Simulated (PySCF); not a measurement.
# Removing the step error of a finite difference

System: C$_{2}$H$_{7}$AlF$_{2}$O$_{2}$ (SMILES COC.[OH][Al]([F])[F]), singlet, at a GFN2-xTB geometry (such geometries of metal compounds can be far from the true shape), atoms displaced at random by about 0.08 Å a coordinate. Level: HF/STO-3G, gradient (PySCF). Sums are taken with unrounded values, so a last digit can differ.

Central differences of the energy along y of atom 13 gave a gradient component of -0.018410 Eh/bohr at step 0.05 and -0.018743 Eh/bohr at step 0.2 (atomic units).

Task: Extrapolate to zero step.

Result: The leading error of a symmetric difference goes as h², so A(h) = A0 + c h². Then c = (-0.018743 - (-0.018410))/(0.2² - 0.05²) = -0.00888 (atomic units) and A0 = -0.018410 - c × 0.05² = -0.018388 Eh/bohr. The analytic value from the same program and level is -0.018388 Eh/bohr: the smaller step missed it by -0.000022, the extrapolation by 0.000000.
